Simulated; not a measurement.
# Strength of the O–B bond: CH5BO2 → CH3O + BH(OH)

Species: CH5BO2 `COBO`, singlet; CH3O `C[O]`, doublet; BH(OH), doublet. 

Shapes, held fixed at every level: PBE0-D4/def2-TZVP. Flexible molecules stand in one conformer, not always the lowest. Programs: an electronic-structure code. The zero-point and thermal change to 298 K, harmonic and unscaled (PBE0-D4/def2-TZVP), is -22.7 kJ/mol.

| level | kind | ΔH(298 K) (kJ/mol) | less CCSD(T)/CBS estimate | core time (sum over the molecules) |
| --- | --- | --- | --- | --- |
| PBE-D4/def2-TZVPP | GGA | +547.9 | -30.9 | 11 s |
| r2SCAN-D4/def2-TZVPP | meta-GGA | +537.4 | -41.4 | 24 s |
| B3LYP-D4/def2-TZVPP | global hybrid | +546.7 | -32.1 | 15 s |
| wB97M-V/def2-TZVPP | range-separated hybrid | +571.6 | -7.2 | 43 s |
| CCSD(T)/def2-TZVPP | coupled cluster or CI | +566.5 | -12.3 | 2 min |
| CCSD/def2-TZVPP | coupled cluster or CI | +556.9 | -21.9 | – |
| CCSD(T)/CBS estimate | coupled cluster or CI | +578.8 | 0.0 | 5.1 min |

The highest level, CCSD(T)/CBS estimate, gives ΔH(298 K) = +578.8 kJ/mol; the levels span +537.4 to +578.8. The column of differences is taken from that level and isn't an error. No measured value is set beside it here. Open shells run unrestricted unless RO is named. The CBS estimate extrapolates MP2 from def2-TZVPP and def2-QZVPP and adds CCSD(T) − MP2 in the triple-zeta set, cores frozen. Core time is wall time times threads, on shared x86 and Arm servers, and rough.

Cost: 18 of the runs behind this (inputs of 4 to 9 atoms) took 1.2 to 74 s of wall time each (median 5.3 s), on 2 threads (processor not recorded). For example: PBE-D4/def2-TZVPP single point (3 runs), 1.2 to 2.1 s each; PBE0-D4/def2-TZVP vibrational analysis (3 runs), 18 to 74 s each. Each time covers all that its run computed. The program was a development build.
